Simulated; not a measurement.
Initial-state core-level shifts of the hassium ion Hs2+ when its valence configuration changes from [Rn] 5f14 6d5 7s1. Calculated with a radial shooting solver on a logarithmic mesh with Libxc functionals: scalar-relativistic Kohn-Sham, LDA (Slater exchange, Perdew-Wang correlation), spin-unpolarised, spherical densities, finite nucleus; Fermi nuclear charge, rms radius 5.97 fm (estimated from 0.836 A^(1/3) + 0.57 fm). Shifts are changes of the shell-averaged eigenvalues in eV (positive: less bound); the change of the density at the nucleus, which sets a Mossbauer isomer shift, is in e/bohr^3, on a base of 2.807e+07.

valence,3s,4f,5p,5d,density at nucleus
5f14 6d6,+2.034,+2.015,+2.010,+2.016,-1306
5f13 6d5 7s1 7p1,-13.155,-12.938,-12.032,-11.541,+680
5f14 6d5 7p1,-2.001,-2.005,-2.000,-1.996,-1271
5f14 6d4 7s2,-2.144,-2.121,-2.111,-2.116,+1405
5f14 6d4.5 7s1.5,-1.058,-1.047,-1.043,-1.046,+689
5f13.5 6d5.5 7s1,-4.417,-4.325,-3.899,-3.660,+270
5f13.5 6d5 7s1.5,-5.501,-5.398,-4.966,-4.728,+975
5f13.5 6d4.5 7s2,-6.612,-6.495,-6.056,-5.820,+1709
5f13 6d5.5 7s1 7p0.5,-11.015,-10.811,-9.919,-9.430,+610

Timing: 10 timed runs behind this took 0.17 to 0.19 s of wall time each (median 0.18 s), on one thread (processor not recorded).
